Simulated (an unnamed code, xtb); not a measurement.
One start, two levels: [ZrCl3(OH)]+, start shape: square pyramidal with the centre at the apex.

```xyz
6

Zr     0.2837     0.2915     0.7964
Cl     1.9363    -0.6886    -0.4005
Cl     0.0962    -1.8457     1.5226
Cl    -1.9599     0.0184     0.6742
O     -0.0414     1.0018    -0.8494
H     -0.3150     1.2227    -1.7433
```
Charge +1, spin multiplicity 2.

With GFN2-xTB in xtb the first stationary point (minimum) lies 93.0 kJ/mol below the start; the intended bonds are there, in a shape that is distorted tetrahedral, with O on the threefold axis and the three Cl bent away from it; point group C3v.

Problem. What does B3LYP (VWN5)/def2-TZVP with def2 ECPs, unrestricted (unnamed code) give from the same start?

Solution. The same connectivity: the first stationary point (minimum) lies 226.6 kJ/mol below the start; the intended bonds are there, in a shape that is four-coordinate with largest angles of 117° and 117°; point group Cs.
Distances (Å): Zr1–Cl2 2.298, Zr1–Cl3 2.447, Zr1–Cl4 2.447, Zr1–O5 1.862, O5–H6 0.965; angles (°): Cl2–Zr1–Cl3 117.0, Cl2–Zr1–Cl4 117.0, Cl2–Zr1–O5 114.5, Cl3–Zr1–Cl4 70.2, Cl3–Zr1–O5 115.5, Cl4–Zr1–O5 115.6, Zr1–O5–H6 173.0. Spin–orbit coupling is left out, which matters for heavy atoms. The multiplicity was held at 2; other spin states were not compared, and one may lie lower.
GFN2-xTB: This xTB method has no spin polarisation; the multiplicity only sets the occupations.
B3LYP (VWN5): <S²> = 0.76. Bonds are judged by distance (1.2 times the sum of covalent radii, 1.32 for bridging hydrogen, 1.5 where pieces are held stiffly; atoms across a flat four-ring of two O, N, S or halogen bridges, and doubly bridged s-block atoms, are not joined).
